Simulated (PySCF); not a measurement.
Spectrum to structure. Method: PySCF, TDDFT PBE0/def2-SVPD, vertical, gas phase, core orbitals frozen in the response. Geometries: GFN2-xTB, one conformer each.

```
state  ν̃ (cm⁻¹)       f  main configurations (H = HOMO, L = LUMO)
   S1      51180   0.026                               H-1→L (92%)
   S2      52530  0.0004                    H→L (73%), H→L+2 (24%)
   S3      53420  0.0008                             H-1→L+1 (95%)
   S4      54270  0.0056                    H→L+2 (74%), H→L (24%)
   S5      56020  0.0040                             H-1→L+2 (90%)
   S6      57810   0.149                  H→L+1 (75%), H→L+3 (13%)
```

Problem. Which structure fits? All have the formula C4H9NSi.
A. `C=N[SiH]1CCC1`
B. `[H]/N=C\C[C@@H]1C[SiH2]1`
C. `N[SiH]1CC=CC1`
D. `C#C[SiH2]N(C)C`

Solution. C. Its S1, at 6.34 eV, is the highest among the candidates; the nearest of the others has S1 at 5.21 eV. S1 is HOMO-1→LUMO (92%). Löwdin shares by element: HOMO carbon 83% (atoms not listed hold the other 17%); LUMO silicon 30%, hydrogen 27% or more, nitrogen 14% (atoms not listed hold the other 30%). At the same level the other candidates give, for their lowest levels:
- `C=N[SiH]1CCC1`: 3.96 eV (f 0.000); 5.69 eV (f 0.004); 5.70 eV (f 0.168); 6.45 eV (f 0.041); 6.66 eV (f 0.003); T1 3.34 eV; HOMO -7.04, LUMO -1.04 eV
- `[H]/N=C\C[C@@H]1C[SiH2]1`: 5.21 eV (f 0.002); 5.94 eV (f 0.004); 6.16 eV (f 0.127); 6.27 eV (f 0.003); 6.38 eV (f 0.089); T1 4.37 eV; HOMO -6.99, LUMO -0.02 eV
- `C#C[SiH2]N(C)C`: 5.01 eV (f 0.004); 5.61 eV (f 0.011); 6.00 eV (f 0.032); 6.11 eV (f 0.001); 6.30 eV (f 0.015); T1 4.82 eV; HOMO -6.40, LUMO -0.16 eV
Triplets come from the Tamm–Dancoff approximation.

Time and hardware: 4 timed runs behind this (TDDFT PBE0/def2-SVPD; inputs of 15 atoms) took 23 to 68 s of wall time each, on one thread of Arm Neoverse V1 or Intel Xeon at 2.5 GHz (where recorded). Some hosts were shared with other jobs, which can slow a run.
